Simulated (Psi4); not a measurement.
**SnHSCl (SMILES [SH][Sn][Cl]): methods side by side**

The species is SnHSCl (4 atoms), meant as a singlet with charge 0. As SMILES, `[SH][Sn][Cl]`. The coordinates come from a PBE0-D4/def2-TZVP relaxation.

Quantity: the vertical ionisation energy (to the doublet cation), in eV. The values are calculated.

```
                                                                level                    kind  program  value (eV)  CPU time (all runs)
                                      M06-L/def2-SVP (core potential)                meta-GGA     Psi4        9.38                 84 s
                                       TPSS/def2-SVP (core potential)                meta-GGA     Psi4        9.29              1.8 min
                                     r2SCAN/def2-SVP (core potential)                meta-GGA     Psi4        9.43              1.8 min
                                      B3LYP/def2-SVP (core potential)           global hybrid     Psi4        9.40                 48 s
                                      BHLYP/def2-SVP (core potential)           global hybrid     Psi4        9.45                 57 s
                                    wB97M-V/def2-SVP (core potential)  range-separated hybrid     Psi4        9.52              4.1 min
DSD-PBEP86/def2-SVP (core potential, density fitting for correlation)           double hybrid     Psi4        9.39                 27 s
                                        MP3/def2-SVP (core potential)     perturbation theory     Psi4        9.27                 16 s
```

Spin-orbit coupling is left out. The values span 9.27 to 9.52 eV. In the correlated wave-function rows the outer d shell of Sn is correlated, in sets not made for it. Times are those of the runs behind each value, whatever else they computed, on shared processors of several kinds: orders of magnitude only.

Time and hardware: 16 timed runs behind this (inputs of 4 atoms) needed 6.9 s to 2.7 min of wall time each (median 34 s), on one thread of AMD EPYC 7R43 (Zen 3) or Intel Xeon at 2.5 GHz (Skylake/Cascade Lake). Launch command of the longest: `psi4 clhssn.inp clhssn.out -n 1`. The hosts were shared, so the times are rough.
